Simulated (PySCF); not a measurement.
Bonds: Zr1-F2, Zr1-F3, Zr1-N4, Zr1-N7, Zr1-F16, Zr1-F17, N4-C5, C5-C6, C6-N7. N4 carries H8, H9; C5 carries H10, H11; C6 carries H12, H13; N7 carries H14, H15.

- structure optimised with PBE0-D3(BJ)/def2-SVP
- σ from GIAO-KT2/pcSseg-1 (def2-TZVP on Zr)
- program: PySCF 2.14.0 with density-fitted response routines
- no solvent, scalar relativity only through the core potential, equivalent nuclei averaged, one computed conformer

Chemical shifts δ = σref − σ; TMS for ¹³C (σ = 183.22 ppm), ¹H (σ = 31.18 ppm); CFCl3 for ¹⁹F (σ = 138.57 ppm); NH3 for ¹⁵N (σ = 264.30 ppm), all at this level.

```csv
atoms,nucleus,count,δ (ppm)
F2/F3,¹⁹F,2,82.1
H10/H11/H12/H13,¹H,4,2.98
C5/C6,¹³C,2,45.4
H8/H9/H14/H15,¹H,4,?
N4/N7,¹⁵N,2,?
F16/F17,¹⁹F,2,129.2
```

**Question.** Fill in the missing shifts.

**Answer.** 
- H8/H9/H14/H15: 1.74 ppm, hydrogen on a nitrogen bonded to C, Zr
- N4/N7: 57.9 ppm, nitrogen bonded to C, Zr, 2 H

Zr is described by an effective core potential, so it has no shielding of its own here; spin–orbit effects on the atoms bonded to it, which can be large, are absent, and the values of these neighbours are rough. OH and NH positions are those of a molecule without intermolecular hydrogen bonds; in solution they move with solvent, concentration and temperature, and exchange usually removes their couplings. Shifts are as computed, not scaled to solution data. Of 1309 compounds with measured shifts, 239 miss one by over three times the rms of a fit or turn the order of signals round; such compounds aren't used in these exercises. Unscaled 19F shifts against computed CFCl3 carry errors that often reach 10 to 50 ppm. Experimental scales use liquid or dissolved standards, which lie at an offset from isolated NH3 (liquid NH3: subtract about 20 ppm).

Run time: the KT2/pcSseg-1 Zr:def2-TZVP NMR shielding run behind this (17 atoms in its input) took 67 s on one thread of Arm Neoverse V1, with a peak memory of 1.1 GiB. The host was shared with other jobs, which can slow a run.
